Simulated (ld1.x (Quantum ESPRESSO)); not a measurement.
iron (Fe): TM pseudisation with revPBE, scalar-relativistic reference atom.

ld1.x (Quantum ESPRESSO) 7.5 was run on this input:

```
&input
   title='Fe', zed=26., rel=1, dft='REVPBE', iswitch=3,
   config='[Ar] 3d6 4s1 4p0',
   nld=3, rlderiv=2.05, eminld=-10.0, emaxld=5.0, deld=0.04
 /
 &inputp
   pseudotype=2, tm=.true., lloc=2,
   nlcc=.true., new_core_ps=.true.,
   file_pseudopw='Fe.UPF', file_wfcaegen='ae.wfc', file_wfcncgen='nc.wfc', file_beta='beta', file_chi='chi'
 /
3
3S  1  0   2.00   0.00  0.75  0.75  0.0
3P  2  1   6.00   0.00  0.80  0.80  0.0
3D  3  2   6.00   0.00  1.90  1.90  0.0
 &test
   configts(1)='3s2 3p6 3d6 4s1 4p0'
 /
```

Command:

```bash
ld1.x < Fe.in > Fe.out
```

The program printed (shortened: banner, matrices, multipoles, cross overlaps and the repeated all-electron block are left out):

```
Program LD1 v.7.5
     --------------------------- All-electron run ----------------------------

     Fe
     scalar relativistic calculation

     atomic number is 26.00
     dft =REVPBE   lsd =0 sic =0 latt =0  beta=0.20 tr2=1.0E-14
     Exchange-correlation= REVPBE
                           (   1   4   4   4   0   0   0)
     mesh =1191 r(mesh) = 101.18024 a.u. xmin = -7.00 dx = 0.01250
     1 Ry =  13.60569312 eV, c = 137.03599908

     n l     nl                  e(Ry)          e(Ha)          e(eV)
     1 0     1S 1( 2.00)      -515.0868      -257.5434     -7008.1135
     2 0     2S 1( 2.00)       -60.8718       -30.4359      -828.2025
     2 1     2P 1( 6.00)       -51.9460       -25.9730      -706.7609
     3 0     3S 1( 2.00)        -7.5382        -3.7691      -102.5628
     3 1     3P 1( 6.00)        -5.0383        -2.5191       -68.5491
     3 2     3D 1( 6.00)        -1.1664        -0.5832       -15.8697
     4 0     4S 1( 1.00)        -0.8966        -0.4483       -12.1987
     4 1     4P 1( 0.00)        -0.5330        -0.2665        -7.2517

     final scf error:  9.4E-15 reached in  24 iterations

     Etot =   -2544.546641 Ry,   -1272.273320 Ha,  -34620.320733 eV

     Ekin =    2575.021713 Ry,    1287.510856 Ha,   35034.955211 eV
     Encl =   -6069.006789 Ry,   -3034.503395 Ha,  -82573.043933 eV
     Eh   =    1060.453713 Ry,     530.226857 Ha,   14428.207794 eV
     Exc  =    -111.015278 Ry,     -55.507639 Ha,   -1510.439804 eV

     normalization and overlap integrals

     s(1S/1S) =  1.000000  <r> =   0.0584  <r2> =    0.0046  r(max) =   0.0385
     s(2S/2S) =  1.000000  <r> =   0.2668  <r2> =    0.0841  r(max) =   0.2213
     s(2P/2P) =  1.000000  <r> =   0.2355  <r2> =    0.0681  r(max) =   0.1790
     s(3S/3S) =  1.000000  <r> =   0.8109  <r2> =    0.7592  r(max) =   0.6990
     s(3P/3P) =  1.000000  <r> =   0.8581  <r2> =    0.8686  r(max) =   0.7167
     s(3D/3D) =  1.000000  <r> =   1.1108  <r2> =    1.6335  r(max) =   0.7167
     s(4S/4S) =  1.000000  <r> =   2.7205  <r2> =    8.4892  r(max) =   2.2920
     s(4P/4P) =  1.000000  <r> =   3.4912  <r2> =   14.0994  r(max) =   2.8703

     ------------------------ End of All-electron run ------------------------

     --------------------- Generating NC pseudopotential ---------------------

      Generating local pot.: lloc=2, matching radius rcloc =   1.9000

      Computing core charge for nlcc:

       r > 0.39 : true rho core
      Core charge pseudized with two Bessel functions
      Integrated core pseudo-charge :   8.04

      Wfc   3S  rcut= 0.753  Using Troullier-Martins method

      Wfc   3P  rcut= 0.792  Using Troullier-Martins method

     ------------------- End of pseudopotential generation -------------------

     Computing logarithmic derivative in   2.06096

       Warning: n=1, l=0 expected 0 nodes, found 1
       Setting wfc to zero for this iteration
       (This warning will only be printed once per wavefunction)

       Warning: n=2, l=1 expected 0 nodes, found 1
       Setting wfc to zero for this iteration
       (This warning will only be printed once per wavefunction)

     Computing logarithmic derivative in   2.06096
     Computing the partial wave expansion
     R is outside the sphere for l=    0 j= 0.00
     R is outside the sphere for l=    1 j= 0.00
       no projector for channel:   2

     ---------------------- Testing the pseudopotential ----------------------

     Fe
     scalar relativistic calculation

     atomic number is 26.00   valence charge is 16.00
     dft =REVPBE   lsd =0 sic =0 latt =0  beta=0.20 tr2=1.0E-14
     mesh =1191 r(mesh) = 101.18024 xmin = -7.00 dx = 0.01250

     n l     nl             e AE (Ry)        e PS (Ry)    De AE-PS (Ry)
     1 0     3S   1( 2.00)       -7.53823       -7.53846        0.00024
     2 1     3P   1( 6.00)       -5.03827       -5.03840        0.00013
     3 2     3D   1( 6.00)       -1.16640       -1.16640        0.00000
     2 0     4S   1( 1.00)       -0.89659       -0.85568       -0.04091  !
     3 1     4P   1( 0.00)       -0.53299       -0.49571       -0.03728  !

     eps = 2.8E-15  iter = 23

     Etot =   -2544.546641 Ry,   -1272.273320 Ha,  -34620.320733 eV
     Etotps =  -276.170429 Ry,    -138.085215 Ha,   -3757.490112 eV

     Ekin =     113.079420 Ry,      56.539710 Ha,    1538.523889 eV
     Encl =    -553.073202 Ry,    -276.536601 Ha,   -7524.944255 eV
     Ehrt =     193.780293 Ry,      96.890147 Ha,    2636.515204 eV
     Ecxc =     -62.794221 Ry,     -31.397110 Ha,    -854.358895 eV
     (Ecc =     -36.244073 Ry,     -18.122036 Ha,    -493.125729 eV)
     Epseu=      32.837279 Ry,      16.418640 Ha,     446.773944 eV

     ---------------------- End of pseudopotential test ----------------------
```

The potential misses its own reference levels by up to 0.6 eV. ld1.x takes every shell without a wave as core, so the model core holds the 4s electrons as well and exchange and correlation see them twice. This cancels in the reference configuration, but the file is broken for other ones, and its errors say nothing about a proper core correction.

Generation and configuration tests took about 1.9 s on one core of a shared server CPU.

Transferability test of the new file with ld1.x, input:

```
&input
   title='Fe', zed=26., rel=1, dft='REVPBE', iswitch=2,
   config='[Ar] 3d6 4s1 4p0'
 /
 &test
   file_pseudo='Fe.UPF', nconf=8,
   configts(1)='3s2 3p6 3d6 4s1 4p0',
   configts(2)='3s2 3p6 3d6 4s2 4p0',
   configts(3)='3s2 3p6 3d6 4s0 4p0',
   configts(4)='3s2 3p6 3d5 4s0 4p0',
   configts(5)='3s2 3p6 3d6 4s0 4p1',
   configts(6)='3s1 3p6 3d6 4s2 4p0',
   configts(7)='3s2 3p6 3d6 4s1.5 4p0',
   configts(8)='3s2 3p5 3d6 4s2 4p0'
 /
```

```bash
ld1.x < Fe.test.in > Fe.test.out
```

Pseudopotential blocks of its output, shortened (energy terms left out; the distinct warnings before each block abridged to one line each):

```
     Warning: n=1, l=0 expected 0 nodes, found 1
     Warning: n=2, l=1 expected 0 nodes, found 1
     ---------------------- Testing the pseudopotential ----------------------

     n l     nl             e AE (Ry)        e PS (Ry)    De AE-PS (Ry)
     1 0     3S   1( 2.00)       -7.53823       -7.53846        0.00024
     2 1     3P   1( 6.00)       -5.03827       -5.03840        0.00013
     3 2     3D   1( 6.00)       -1.16640       -1.16640        0.00000
     2 0     4S   1( 1.00)       -0.89659       -0.85568       -0.04091  !
     3 1     4P   1( 0.00)       -0.53299       -0.49571       -0.03728  !

     eps = 2.8E-15  iter = 23

     Etot =   -2544.546641 Ry,   -1272.273320 Ha,  -34620.320733 eV
     Etotps =  -276.170429 Ry,    -138.085215 Ha,   -3757.490112 eV

     ---------------------- End of pseudopotential test ----------------------

          ---------------------- Testing the pseudopotential ----------------------

     n l     nl             e AE (Ry)        e PS (Ry)    De AE-PS (Ry)
     1 0     3S   1( 2.00)       -6.91396       -6.91872        0.00475
     2 1     3P   1( 6.00)       -4.41287       -4.41846        0.00559  !
     3 2     3D   1( 6.00)       -0.54743       -0.55361        0.00618  !
     2 0     4S   1( 2.00)       -0.38436       -0.34614       -0.03822  !
     3 1     4P   1( 0.00)       -0.09548       -0.07314       -0.02234  !

     eps = 3.5E-15  iter = 24

     Etot =   -2545.181461 Ry,   -1272.590731 Ha,  -34628.957906 eV
     Etotps =  -276.764423 Ry,    -138.382211 Ha,   -3765.571804 eV
     dEtot_ae =      -0.634821 Ry
     dEtot_ps =      -0.593993 Ry,   Delta E=      -0.040827 Ry

     ---------------------- End of pseudopotential test ----------------------

          ---------------------- Testing the pseudopotential ----------------------

     n l     nl             e AE (Ry)        e PS (Ry)    De AE-PS (Ry)
     1 0     3S   1( 2.00)       -8.26592       -8.28084        0.01492  !
     2 1     3P   1( 6.00)       -5.76632       -5.77979        0.01348  !
     3 2     3D   1( 6.00)       -1.88161       -1.89144        0.00984  !
     2 0     4S   1( 0.00)       -1.47426       -1.43637       -0.03789  !
     3 1     4P   1( 0.00)       -1.04780       -0.99701       -0.05079  !

     eps = 1.1E-15  iter = 22

     Etot =   -2543.367621 Ry,   -1271.683810 Ha,  -34604.279345 eV
     Etotps =  -275.029662 Ry,    -137.514831 Ha,   -3741.969176 eV
     dEtot_ae =       1.179020 Ry
     dEtot_ps =       1.140768 Ry,   Delta E=       0.038253 Ry

     ---------------------- End of pseudopotential test ----------------------

          ---------------------- Testing the pseudopotential ----------------------

     n l     nl             e AE (Ry)        e PS (Ry)    De AE-PS (Ry)
     1 0     3S   1( 2.00)       -9.64178       -9.67456        0.03278  !
     2 1     3P   1( 6.00)       -7.12349       -7.15555        0.03206  !
     3 2     3D   1( 5.00)       -3.16865       -3.17665        0.00800  !
     2 0     4S   1( 0.00)       -2.29281       -2.28910       -0.00371
     3 1     4P   1( 0.00)       -1.77332       -1.69274       -0.08057  !

     eps = 1.4E-15  iter = 17

     Etot =   -2540.860362 Ry,   -1270.430181 Ha,  -34570.166356 eV
     Etotps =  -272.510631 Ry,    -136.255316 Ha,   -3707.696021 eV
     dEtot_ae =       3.686279 Ry
     dEtot_ps =       3.659798 Ry,   Delta E=       0.026480 Ry

     ---------------------- End of pseudopotential test ----------------------

          ---------------------- Testing the pseudopotential ----------------------

     n l     nl             e AE (Ry)        e PS (Ry)    De AE-PS (Ry)
     1 0     3S   1( 2.00)       -7.64825       -7.68632        0.03807  !
     2 1     3P   1( 6.00)       -5.14827       -5.18505        0.03678  !
     3 2     3D   1( 6.00)       -1.27074       -1.30143        0.03069  !
     2 0     4S   1( 0.00)       -0.95976       -0.93303       -0.02673  !
     3 1     4P   1( 1.00)       -0.58639       -0.55437       -0.03202  !

     eps = 5.0E-15  iter = 19

     Etot =   -2544.177751 Ry,   -1272.088875 Ha,  -34615.301724 eV
     Etotps =  -275.800872 Ry,    -137.900436 Ha,   -3752.462026 eV
     dEtot_ae =       0.368890 Ry
     dEtot_ps =       0.369557 Ry,   Delta E=      -0.000667 Ry

     ---------------------- End of pseudopotential test ----------------------

          ---------------------- Testing the pseudopotential ----------------------

     n l     nl             e AE (Ry)        e PS (Ry)    De AE-PS (Ry)
     1 0     3S   1( 1.00)       -8.11750       -8.12863        0.01113  !
     2 1     3P   1( 6.00)       -5.59949       -5.60762        0.00813  !
     3 2     3D   1( 6.00)       -1.65532       -1.62691       -0.02842  !
     2 0     4S   1( 2.00)       -1.03541       -0.99283       -0.04259  !
     3 1     4P   1( 0.00)       -0.62348       -0.55841       -0.06507  !

     eps = 2.0E-15  iter = 25

     Etot =   -2537.689991 Ry,   -1268.844995 Ha,  -34527.031255 eV
     Etotps =  -269.259990 Ry,    -134.629995 Ha,   -3663.468800 eV
     dEtot_ae =       6.856650 Ry
     dEtot_ps =       6.910439 Ry,   Delta E=      -0.053789 Ry

     ---------------------- End of pseudopotential test ----------------------

          ---------------------- Testing the pseudopotential ----------------------

     n l     nl             e AE (Ry)        e PS (Ry)    De AE-PS (Ry)
     1 0     3S   1( 2.00)       -7.21196       -7.21216        0.00020
     2 1     3P   1( 6.00)       -4.71146       -4.71209        0.00063
     3 2     3D   1( 6.00)       -0.84356       -0.84463        0.00108
     2 0     4S   1( 1.50)       -0.63211       -0.59055       -0.04156  !
     3 1     4P   1( 0.00)       -0.30302       -0.27158       -0.03145  !

     eps = 8.1E-15  iter = 22

     Etot =   -2544.928159 Ry,   -1272.464080 Ha,  -34625.511552 eV
     Etotps =  -276.531204 Ry,    -138.265602 Ha,   -3762.398703 eV
     dEtot_ae =      -0.381518 Ry
     dEtot_ps =      -0.360775 Ry,   Delta E=      -0.020743 Ry

     ---------------------- End of pseudopotential test ----------------------

          ---------------------- Testing the pseudopotential ----------------------

     n l     nl             e AE (Ry)        e PS (Ry)    De AE-PS (Ry)
     1 0     3S   1( 2.00)       -8.09891       -8.10717        0.00825  !
     2 1     3P   1( 5.00)       -5.58183       -5.58728        0.00546  !
     3 2     3D   1( 6.00)       -1.63868       -1.61328       -0.02539  !
     2 0     4S   1( 2.00)       -1.03533       -0.99165       -0.04367  !
     3 1     4P   1( 0.00)       -0.62375       -0.55911       -0.06464  !

     eps = 4.4E-15  iter = 18

     Etot =   -2540.207626 Ry,   -1270.103813 Ha,  -34561.285430 eV
     Etotps =  -271.780448 Ry,    -135.890224 Ha,   -3697.761371 eV
     dEtot_ae =       4.339015 Ry
     dEtot_ps =       4.389981 Ry,   Delta E=      -0.050967 Ry

     ---------------------- End of pseudopotential test ----------------------
```
